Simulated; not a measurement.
Ideal-gas functions of CH4BFO, SMILES `BOCF` at 500 K and 1 bar, from a frequency run at PBE0-D4/def2-TZVP.

Molar mass 61.85 g/mol, point group C1 (symmetry number 1), electronic degeneracy 1, moments of inertia 20.133, 100.252, 104.216 u Å². Harmonic wavenumbers (cm⁻¹, unscaled): 80, 369, 405, 561, 978, 1046, 1054, 1106, 1181, 1230, 1289, 1381, 1464, 1526, 2563, 2678, 3050, 3125.

Use S(trans) = R[1.5 ln M + 2.5 ln T − 1.1517]; rotational temperatures θ = 24.2544 K / I; S(rot) = R[ln(√π/σ · √(T³/θAθBθC)) + 1.5]; for each mode x = 1.438777 ν̃/T, S = R[x/(eˣ − 1) − ln(1 − e⁻ˣ)] and H = RT x/(eˣ − 1); 1 cm⁻¹ = 0.0119627 kJ/mol; R = 8.31446 J/(mol·K).

Problem. By hand: the entropy, in J/(mol·K).

Solution. Translation 171.0. Rotation: θ = 1.2047, 0.2419, 0.2327 K, giving 105.9. Vibration, mode by mode: 20.54, 8.20, 7.50, 5.18, 2.01, 1.72, 1.69, 1.50, 1.26, 1.12, 0.98, 0.79, 0.65, 0.56, 0.04, 0.03, 0.01, 0.01, in all 53.8. Electronic 0.0. Sum 330.7 J/(mol·K).

Problem. By hand: H − E and G − E in kJ/mol, counted from the electronic energy.

Solution. Zero-point energy ½ × 25086 × 0.0119627 = 150.0; thermal vibration 14.7; translation, rotation and pV give 4 RT = 16.6. H − E = 181.3 kJ/mol, and G − E = 181.3 − 500 × 330.7/1000 = 16.0 kJ/mol.

Vibration gives 16 % of the entropy, 20.5 J/(mol·K) of it from the mode under 150 cm⁻¹: soft modes count most, and the harmonic formula is weakest for them. The sum counts one conformer and one mirror image; others add a mixing term.

Wall times of runs on this molecule (8 atoms): PBE0-D4/def2-TZVP relaxation, 27 s; PBE0-D4/def2-TZVP vibrational analysis, 76 s. They ran on 2 threads of Arm Neoverse V1. The hosts were shared, so the times are rough. The program was a development build.
